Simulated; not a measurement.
Consider the redistribution: `[Cl][Sn][Cl]` + `C[O][Al]([OH])[O][SiH3]` → `[SiH3][O][Sn][Cl]` + `C[O][Al]([OH])[Cl]`.

Program: an electronic-structure code. Geometries: PBE0-D4/def2-TZVP. ΔE: electronic, gas phase. CCSD(T)/CBS is the MP2 limit (def2-TZVPP, def2-QZVPP) plus CCSD(T) − MP2 in def2-TZVPP, frozen cores. DFT in def2-TZVPP. def2 core potentials past Kr. For Sn outer-core shells are correlated without core-valence functions, which leaves a few kJ/mol of doubt a bond. Each species was taken in one conformer, which may not be the lowest.

(1) Is it downhill or uphill in electronic energy at CCSD(T)/CBS, and by how much? (Best estimate.)

(2) What do these levels give: r2SCAN0-D4, BHLYP-D4, CAM-B3LYP-D4, PBE, revPBE, r2SCANh, SCS-MP2/def2-TZVPP, CCSD/def2-TZVPP, MP2/def2-QZVPP, SCS-MP2/def2-QZVPP, MP2/CBS(def2), CCSD/CBS(def2)? (Estimate.)

Largest T1 diagnostic among the species: 0.015.

## Answers

(1) The program gave: Uphill: ΔE = +8.3 kcal/mol.

(2) Computed: r2SCAN0-D4 9.8, BHLYP-D4 10.6, CAM-B3LYP-D4 9.7, PBE 9.0, revPBE 9.3, r2SCANh 9.5, SCS-MP2/def2-TZVPP 8.4, CCSD/def2-TZVPP 9.0, MP2/def2-QZVPP 8.0, SCS-MP2/def2-QZVPP 8.5, MP2/CBS(def2) 7.9, CCSD/CBS(def2) 9.0 kcal/mol.

From r2SCAN to r2SCAN0 (25 % exact exchange), in def2-TZVPP and without D4, ΔE moves by +0.9 kcal/mol. In def2-TZVPP, CCSD(T) changes the Hartree–Fock value by −3.8 kcal/mol (the triples alone add −0.8 kcal/mol) and MP2 changes it by −4.2 kcal/mol. The D4 term adds −1.1 kcal/mol with B3LYP and −0.6 kcal/mol with PBE0; it sums over pairs of atoms, weighted by their polarisabilities, and B3LYP, whose exchange is more repulsive, gets the larger term.

B3LYP here is the variant with VWN-RPA as its local correlation; programs differ in this.

Wall-clock times of runs on species here (3 to 13 atoms): BHLYP-D4/def2-TZVPP single point (4 runs), 1.6 to 5.5 s each on 2 to 4 threads, plus one NVIDIA H100 GPU for one of the runs; PBE0-D4/def2-TZVP vibrational analysis (4 runs), 18 s to 2.8 min each on 2 to 4 threads, plus one NVIDIA H100 GPU for one of the runs. They ran on AMD EPYC 7R13 or Intel Xeon at 2.6 GHz (where recorded). Some hosts and some GPUs were shared, so the times are rough. The program was a development build.
